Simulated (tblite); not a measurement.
C11H6N4S.
Numbering: `[N:1]#[C:2][c:3]1[cH:4][cH:5][c:6](-[n:7]2[cH:8][cH:9][cH:10][cH:11]2)[c:12]2[n:13][s:14][n:15][c:16]12` (hydrogens: H17 on C4; H18 on C5; H19 on C8; H20 on C9; H21 on C10; H22 on C11)

Computed geometry: GFN2-xTB, gas phase.

(1) What internal coordinates does the optimisation give?

Results:

(1) 
```tsv
bond	length (Å)
N1≡C2	1.147
C2–C3	1.409
C3–C4	1.381
C4–C5	1.396
C5–C6	1.385
C6–N7	1.382
N7–C8, N7–C11	1.373
C8–C9, C10–C11	1.360
C9–C10	1.417
C6–C12	1.421
C12–N13	1.334
N13–S14	1.605
S14–N15	1.603
N15–C16	1.331
C3–C16	1.414
C12–C16	1.441
C4–H17	1.080
C5–H18	1.078
C8–H19, C11–H22	1.070
C9–H20, C10–H21	1.072
```

Bonds in one row agree within 0.01 Å and their mean is given. A selection of angles:
```tsv
angle	degrees
N1–C2–C3	178.7
C2–C3–C4	121.5
C2–C3–C16	121.1
C4–C3–C16	117.4
C3–C4–C5	122.0
C3–C4–H17	119.0
C5–C4–H17	118.9
C4–C5–C6	122.8
C4–C5–H18	117.9
C6–C5–H18	119.3
C5–C6–N7	121.8
C5–C6–C12	116.7
N7–C6–C12	121.5
C6–N7–C8	125.7
C8–N7–C11	108.1
N7–C8–C9	108.7
N7–C8–H19	121.8
C9–C8–H19	129.4
C8–C9–C10	107.2
C8–C9–H20	126.3
C10–C9–H20	126.5
C6–C12–N13	128.2
C6–C12–C16	120.5
N13–C12–C16	111.3
C12–N13–S14	109.2
N13–S14–N15	98.4
S14–N15–C16	108.9
C3–C16–N15	127.3
C3–C16–C12	120.6
C12–C16–N15	112.2
```

Dihedral angles: C5–C6–N7–C8 21° (synperiplanar). The mirror-image conformer, all signs reversed, is as good.

The C–N distances run from 1.147 Å (N1≡C2, drawn triple) to 1.382 Å (C6–N7, drawn single), a spread of 0.235 Å. N7 (pyrrole-type nitrogen) is planar (angles 126.2°, 125.7° and 108.1°, sum 360.0°, 0.01 Å off the plane of its three neighbours). The 10 C–C bonds span 1.360 Å (C8–C9, aromatic) to 1.441 Å (C12–C16, aromatic), a spread of 0.081 Å. The 5-membered ring N7–C8–C9–C10–C11 has internal angles of 107.2° to 108.7° (sum 540°, against 540° for a flat polygon); it is planar, 0.00 Å rms from its mean plane, widest ring torsion 1°. Of the pairs four or more bonds apart, N13···H22 is among the closest relative to their van der Waals radii: 2.26 Å, 82 % of the sum of Bondi's values. The 6-membered ring C3–C4–C5–C6–C12–C16 has internal angles of 116.7° to 122.8°; it is planar, 0.00 Å rms from its mean plane, widest ring torsion 1°. The 5-membered ring C12–N13–S14–N15–C16 has internal angles of 98.4° to 112.2°; it is planar, 0.00 Å rms from its mean plane, widest ring torsion 0°.

Point group: C1 (no symmetry element, even within 0.4 Å). Its GFN2-xTB frequencies are all real (lowest 48 cm⁻¹). One conformer, not necessarily the lowest.

Wall-clock times with 22 atoms in the input: GFN2-xTB geometry optimisation, 0.42 s; GFN2-xTB harmonic vibrations run, 1.5 s. They ran on one thread of Arm Neoverse V2. The times give a sense of scale, and aren't a controlled comparison. The hosts were shared, so the times are rough.
